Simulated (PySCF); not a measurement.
The aim was a calculation of C$_{2}$HCl$_{2}$ (SMILES Cl/[C]=C/Cl), doublet, at a GFN2-xTB geometry with MN15/cc-pVDZ in PySCF.

PySCF was given this input:
```python
from pyscf import gto, scf, dft

mol = gto.M(
    atom='''
Cl    2.16004770    0.00055285    0.03645123
C     0.53545126   -0.22134976    0.00050663
C    -0,54111876    0.50801697    0.01043703
Cl   -2.12326455   -0.19554406   -0.04333977
H    -0.59130846    1.59484734    0.05144322
''',
    basis='cc-pvdz',
    charge=0,
    spin=1,
    verbose=3,
)

mf = dft.UKS(mol)
mf.xc = 'mn15'
mf.kernel()
mf.analyze()
```

It wrote (shortened):

```
MO #6   energy= -9.01820828416643  | -9.01864307582475  occ= 1 | 1
MO #7   energy= -7.21279169476934  | -7.21263622465693  occ= 1 | 1
MO #8   energy= -7.20702448011108  | -7.20710083405821  occ= 1 | 1
MO #9   energy= -7.20666511444311  | -7.20399552565092  occ= 1 | 1
MO #10  energy= -7.04411049851904  | -7.04437408955225  occ= 1 | 1
MO #11  energy= -7.03353362258637  | -7.03383167719864  occ= 1 | 1
MO #12  energy= -7.0331948007587   | -7.03372113872639  occ= 1 | 1
MO #13  energy= -0.825809425835756 | -0.820611750885033 occ= 1 | 1
MO #14  energy= -0.804428044833816 | -0.805226151587961 occ= 1 | 1
MO #15  energy= -0.490213387072375 | -0.489691029416242 occ= 1 | 1
MO #16  energy= -0.484525969109619 | -0.37191210608387  occ= 1 | 1
MO #17  energy= -0.3750028154983   | -0.365273804011153 occ= 1 | 1
MO #18  energy= -0.360102606657518 | -0.333330321825065 occ= 1 | 1
MO #19  energy= -0.320001351075728 | -0.314916255323787 occ= 1 | 1
MO #20  energy= -0.304723181404903 | -0.305975878268895 occ= 1 | 1
MO #21  energy= -0.303645056838761 | -0.305054007502797 occ= 1 | 1
MO #22  energy= -0.232861568675723 | -0.219202282266039 occ= 1 | 1
MO #23  energy= -0.210034829302073 | -0.119897139549792 occ= 1 | 1
MO #24  energy= -0.119544817932113 | -0.0218095852381109 occ= 1 | 0
MO #25  energy= -0.0748300164027942 | -0.0154988435705412 occ= 0 | 0
MO #26  energy= -0.0491845173931669 | -0.00919382217069569 occ= 0 | 0
MO #27  energy= 0.000940642322561303 | 0.0182246583881033 occ= 0 | 0
MO #28  energy= 0.0208810739242971 | 0.0682835001608524 occ= 0 | 0
MO #29  energy= 0.252565791118556  | 0.252752124590856  occ= 0 | 0
MO #30  energy= 0.525756687194566  | 0.525408958837771  occ= 0 | 0
MO #31  energy= 0.549341859980084  | 0.545711557304726  occ= 0 | 0
MO #32  energy= 0.549758324585012  | 0.563671516831952  occ= 0 | 0

To work with the spin densities directly, `use mulliken_meta_spin()` only printing them here.

 ** Mulliken spin pop alpha/beta on meta-lowdin orthogonal AOs **
 ** Mulliken Spin Density (per atom)  **
spin density of  0 Cl =     -0.02169
spin density of  1 C =      0.00549
spin density of  2 C =      1.00000
spin density of  3 Cl =      0.00089
spin density of  4 H =      0.01531
 ** Mulliken pop alpha/beta on meta-lowdin orthogonal AOs **
 ** Mulliken atomic charges   ( Nelec_alpha | Nelec_beta ) **
charge of  0Cl =      0.25349  (     8.36241      8.38410 )
charge of  1C =      0.25607  (     2.87471      2.86922 )
charge of  2C =      1.00000  (     3.00000      2.00000 )
charge of  3Cl =     -0.98364  (     8.99226      8.99137 )
charge of  4H =     -0.52593  (     0.77062      0.75531 )
Dipole moment(X, Y, Z, Debye): 15.62065, 259910409.01647,  2.59593
```

**Question.** Find the mistake and give the fix.

**Answer.** A coordinate of atom 3 has a decimal comma. The run doesn't converge: `SCF not converged.`. Mend: use a decimal point.
```diff
     atom='''
-Cl    2.16004770    0.00055285    0.03645123
-C     0.53545126   -0.22134976    0.00050663
-C    -0,54111876    0.50801697    0.01043703
-Cl   -2.12326455   -0.19554406   -0.04333977
-H    -0.59130846    1.59484734    0.05144322
+Cl    2.160048    0.000553    0.036451
+C     0.535451   -0.221350    0.000507
+C    -0.541119    0.508017    0.010437
+Cl   -2.123265   -0.195544   -0.043340
+H    -0.591308    1.594847    0.051443
 ''',
```
The mended run converges to -996.78149 Eh.
